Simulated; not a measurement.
The cluster B₂C₄. Charge 0, multiplicity 1. Geometry r2SCAN-D4/def2-SVP, basis def2-TZVP.

```xyz
6

B    -2.331   -2.053   -1.303
B     2.237    2.388    0.800
C    -1.412   -1.258   -0.367
C     0.521    0.336    0.291
C    -0.480   -0.485   -0.068
C     1.464    1.072    0.647
```

| run | HOMO (eV) | LUMO (eV) |
| --- | --- | --- |
| A | -6.01 | -5.23 |
| B | -7.18 | -4.45 |
| C | -5.98 | -5.14 |
| D | -6.25 | -5.15 |

Another isomer (singlet) lies 0.84 eV lower at PBE0-D4/def2-TZVP; other spin states weren't run for this one.

The runs used PBE, PBE0, r2SCAN, revPBE. Estimate which is which.

A PBE (0 % exact exchange); B PBE0 (25 % exact exchange); C revPBE (0 % exact exchange); D r2SCAN (0 % exact exchange). Exact exchange lowers occupied and raises empty levels; among semilocal functionals meta-GGAs tend to open the gap a little, and such runs are hard to tell apart. The gap grows from 0.78 eV (PBE) to 2.73 eV (PBE0). The restricted singlet is unstable towards broken spin symmetry in Hartree–Fock (as tested in another run); at PBE-D4/def2-TZVP, PBE0-D4/def2-TZVP, revPBE-D4/def2-TZVP, r2SCAN-D4/def2-TZVP this wasn't settled.

Wall times with 6 atoms in the input: revPBE-D4/def2-TZVP single point, 1 s; PBE-D4/def2-TZVP single point, 1.2 s; PBE0-D4/def2-TZVP single point, 2 s; r2SCAN-D4/def2-TZVP single point, 2.2 s. They ran on 4 threads of Arm Neoverse V2. This isn't a like-for-like benchmark. The hosts were shared, and the program was a development build.
